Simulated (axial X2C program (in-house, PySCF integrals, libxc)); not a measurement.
# Which molecule has these constants?

Calculated with an in-house relativistic program for diatomic molecules, spin-free (one-electron X2C) or two-component (2c: spin–orbit coupling with atomic mean-field Coulomb and Gaunt terms, which also bring small scalar terms), in Dyall basis sets with cores contracted in-house; open shells are unrestricted.

A two-component PBE0 calculation in a Dyall 3-zeta basis gave Re = 2.410 Å, ωe = 369.6 cm⁻¹, De = 1.99 eV, dipole magnitude 2.76 D, Ω = 3/2.

Question: Which molecule is it?
A. MgAt
B. NaAt
C. AtS
D. AlAt
E. SiAt

Answer: C. The others have SiAt 2.556 Å and 322.5 cm⁻¹ (Ω = 1/2); MgAt 2.709 Å and 261.1 cm⁻¹ (Ω = 1/2); NaAt 2.813 Å and 228.9 cm⁻¹ (Ω = 0); AlAt 2.668 Å and 275.7 cm⁻¹ (Ω = 0).

Each entry is the lowest single determinant of a limited PBE0 search at one distance. De goes to single-determinant-based atoms at the same level (for ions the charge split of lowest energy) and is withheld (n/a) where an atom does not fit its ground term or J level. Main or longest-lived isotopes. Some light 2c atoms are not at their ground J level, so De misses part of their lowering (0.04 eV or less). The functionals have no current term, which raises determinants with orbital currents.

Timing: 5 timed runs behind this (inputs of 2 atoms) needed 4.5 to 15 s of wall time each (median 9.2 s), on one thread of Arm Neoverse V1 or Arm Neoverse V2 (where recorded). Some hosts were shared with other jobs.
